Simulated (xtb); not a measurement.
Input for xtb:
```
$ xtb mol.xyz --gfn 1 --chrg 1 --alpb dmf --json

# file mol.xyz
4

C     -1.70027081    -0.01933978    -0.01336973
I      0.27737169     0.00315497     0.00218105
H     -2.26005831     0.91811032    -0.04479860
H     -2.23901642    -0.96928517     0.00942106
```

What does this run give for the total energy, HOMO-LUMO gap?


| Quantity | Value |
|---|---|
| total energy | -6.6109 Eh |
| HOMO-LUMO gap | 1.87 eV |
